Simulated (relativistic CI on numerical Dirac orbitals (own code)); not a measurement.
# Energy levels of Th

Method of calculation: Dirac-Coulomb-Breit CI, separate exchange-only KLI orbitals for each configuration, a model potential for QED, valence Slater integrals scaled by 0.85, P86 correlation energy added to each configuration (own radial code, finite nucleus).

CI space (outside the closed core [Rn]): 6d²7s², 6d³7s, 6d7s²5f, 6d7s²7p, 6d²7s7p, 6d⁴, 6d²7s5f, 6d³7p, 6d²7s7d, 6d7s²6f, 6d³5f, 6d7s²8p, 6d7s²8s, 7s²5f7d, 6d7s²9s, 6d²7s8s, 6d³8s, 6d7s7p8s, 6d²5f8s, 6d7s5f7d, 6d7s²8d, 6d7s²9p, 7s²5f8s, 6d7s5f7p, 7s5f²7p, 7s5f7p², 6d5f7p², 6d5f²7p, 6d5f7p7d, 7s²5f7p, 7s5f7p7d, 7s²7p², 7s7p³, 7s7p²7d, 7s²5f², 7s5f³, 7s5f²7d, 6d²7p², 6d7p³, 6d7s7p², 6d7p²7d, 6d²5f², 6d5f³, 6d²5f7p, 7s²6f7p, 7s6f7p², 7s5f6f7p, 7s6f7p7d, 6d7s5f6f, 7s5f²6f, 6d5f6f7p, 6d5f²6f, 6d5f6f7d, 7s²8s², 7s7p8s², 7s5f8s², 7s7d8s². Double excitations out of closed p, d and f shells are left out; levels of such configurations are missing from the list, as are those of other unlisted configurations, and high levels can miss mixing partners. These lack a partner that the ground configuration has and come out too high: 6d7s²6f, 6d7s²8p, 6d7s²8s, 6d7s²9s, 6d7s²8d.

The lowest level is 6d²7s² ³F2, with 73 % of that term; Hund's rules for 6d²7s² give ³F with J = 2, in agreement.

| No. | Configuration | Term | J | E (eV) | % | jj configuration (%) |
| --- | --- | --- | --- | --- | --- | --- |
| 1 | 6d²7s² | ³F | 2 | 0.0000 | 73 | 6d3/2^2 (79) |
| 2 | 6d²7s² | ³P | 0 | 0.2699 | 63 | 6d3/2^2 (52) |
| 3 | 6d²7s² | ³F | 3 | 0.2737 | 84 | 6d3/2 6d5/2 (84) |
| 4 | 6d²7s² | ³P | 1 | 0.3817 | 64 | 6d3/2 6d5/2 (64) |
| 5 | 6d²7s² | ³P | 2 | 0.3892 | 43 | 6d3/2 6d5/2 (65) |
| 6 | 6d²7s² | ³F | 4 | 0.5064 | 77 | 6d5/2^2 (46) |
| 7 | 6d³(4F)7s | ⁵F | 1 | 0.7439 | 89 | 6d3/2^3 7s (46) |
| 8 | 6d²7s² | ¹D | 2 | 0.7568 | 46 | 6d5/2^2 (67) |
| 9 | 6d³(4F)7s | ⁵F | 2 | 0.8068 | 90 | 6d3/2^2 6d5/2 7s (57) |
| 10 | 6d³(4F)7s | ⁵F | 3 | 0.8965 | 92 | 6d3/2^2 6d5/2 7s (64) |
| 11 | 6d²7s² | ¹G | 4 | 0.9826 | 53 | 6d3/2 6d5/2 (32) |
| 12 | 6d³(4F)7s | ⁵F | 4 | 1.0097 | 74 | 6d3/2 6d5/2^2 7s (60) |
| 13 | 6d7s²7p | ³F° | 2 | 1.0923 | 35 | 6d3/2 7p1/2 (51) |
| 14 | 6d³(4F)7s | ⁵F | 5 | 1.1178 | 88 | 6d3/2 6d5/2^2 7s (48) |
| 15 | 6d7s²5f | ³H° | 4 | 1.3557 | 64 | 6d3/2 5f5/2 (83) |
| 16 | 6d7s²5f | ³F° | 2 | 1.4071 | 42 | 6d3/2 5f5/2 (45) |
| 17 | 6d7s²7p | ³D° | 1 | 1.4493 | 34 | 6d3/2 7p1/2 (37) |
| 18 | 6d²(1D)7s<2D>7p | ³F° | 3 | 1.4669 | 23 | 6d3/2^2 7s 7p1/2 (39) |
| 19 | 6d³(4P)7s | ⁵P | 1 | 1.5057 | 91 | 6d3/2^2 6d5/2 7s (56) |
| 20 | 6d³(4P)7s | ⁵P | 2 | 1.5362 | 85 | 6d3/2^2 6d5/2 7s (38) |
| 21 | 6d7s²7p | ¹D° | 2 | 1.5582 | 18 | 6d5/2 7p1/2 (30) |
| 22 | 6d7s²5f | ¹G° | 4 | 1.6258 | 49 | 6d5/2 5f5/2 (56) |
| 23 | 6d³(4P)7s | ⁵P | 3 | 1.6318 | 90 | 6d3/2 6d5/2^2 7s (58) |
| 24 | 6d²(3F)7s<4F>7p | ⁵G° | 2 | 1.6380 | 24 | 6d3/2 6d5/2 7s 7p1/2 (30) |
| 25 | 6d7s²5f | ³F° | 3 | 1.6563 | 62 | 6d3/2 5f7/2 (28) |
| 26 | 6d7s²5f | ³H° | 5 | 1.6891 | 80 | 6d5/2 5f5/2 (49) |
| 27 | 6d³(2G)7s | ³G | 3 | 1.7274 | 77 | 6d3/2^2 6d5/2 7s (60) |
| 28 | 6d²(3F)7s<4F>7p | ⁵G° | 3 | 1.7486 | 22 | 6d3/2 6d5/2 7s 7p1/2 (41) |
| 29 | 6d³(2G)7s | ³G | 4 | 1.7510 | 65 | 6d3/2^2 6d5/2 7s (58) |
| 30 | 6d²(3F)7s<4F>7p | ⁵G° | 2 | 1.8060 | 20 | 6d5/2 5f5/2 (17) |

Energies count from the lowest computed level; ° marks odd parity. Percentages are summed over parent terms; the parents shown are those of the largest component, closed shells are left out there, and <> holds an intermediate term. Filled j subshells are mostly left out of the jj labels.

The mean weight of the leading LS term, summed over parents, in these 30 levels is 61 %, and that of the leading jj configuration (from the same eigenvectors) 51 %.

For a near-neutral ion this model can misplace configurations by up to about 10,000 cm⁻¹ (more where the count of f electrons changes) and terms by 10 to 25 % of their spread. Rates follow the energies as ν³ (E1, M1) or ν⁵ (E2), so they and the lifetimes can be off by large factors. The fine structure of a lone outer electron comes out too small, for d and f at times inverted, and misplaced configurations move strength between like terms. 16 of the 38 excited levels that our extract of the measured tables holds in this range could be paired (the sources list more); they are missed by 1007 cm⁻¹ on average and 3139 at most, and levels without a partner can miss by more. Some levels of the ground configuration have no partner and can miss by 10 % or more.

LS names give the leading component of a level, which can be under half, so a name can repeat, a term be missing and a line seem to break the LS rules.

The run behind this took 19 s on one thread of Intel Xeon 6975P-C (Granite Rapids). The host was shared with other jobs, which can slow a run.
